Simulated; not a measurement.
Consider the hydrogenolysis of the Al–C bond: `[CH3][AlH][CH2]CCl` + H₂ → `[CH3][AlH2]` + `CCCl`.

Isolated molecules relaxed with PBE0-D4/def2-TZVP; ΔE leaves out vibrations. CBS: MP2 limit from def2 TZ/QZ plus the TZ coupled-cluster correction, frozen cores. This one scheme is used for every species. DFT in def2-TZVPP. Each species was taken in one conformer, which may not be the lowest.

| level | ΔE (kJ/mol) |
| --- | --- |
| r2SCAN-D4 | -20.6 |
| SCS-MP2/def2-TZVPP | -29.1 |

Question: What does CCSD(T)/CBS give? (An estimate is asked.)

Answer: The calculation gave: -24.1 kJ/mol. The listed levels differ from it by 3.5, -5.0 kJ/mol.

Largest T1 diagnostic among the species: 0.009.

The D4 term adds +10.1 kJ/mol with B3LYP and +5.9 kJ/mol with PBE0; it sums over pairs of atoms, weighted by their polarisabilities, and B3LYP, whose exchange is more repulsive, gets the larger term. In def2-TZVPP, CCSD(T) changes the Hartree–Fock value by +30.2 kJ/mol (the triples alone add +5.8 kJ/mol) and MP2 changes it by +36.3 kJ/mol. From PBE to PBE0 (25 % exact exchange), in def2-TZVPP and without D4, ΔE moves by −5.4 kJ/mol.

B3LYP here is the variant with VWN-RPA as its local correlation; programs differ in this.

CCSD(T)/CBS has its own doubt, a few kJ/mol and more with outer-core shells, so smaller differences from it don't rank the levels.

Wall times of runs on species here (2 to 13 atoms): PBE0-D4/def2-TZVPP single point (4 runs), 0.05 to 4.2 s each on 2 to 4 threads; PBE0-D4/def2-TZVP vibrational analysis (3 runs), 0.15 to 66 s each on 2 threads. The processor was Arm Neoverse V1 (where recorded). Some hosts were shared, and the program was a development build.
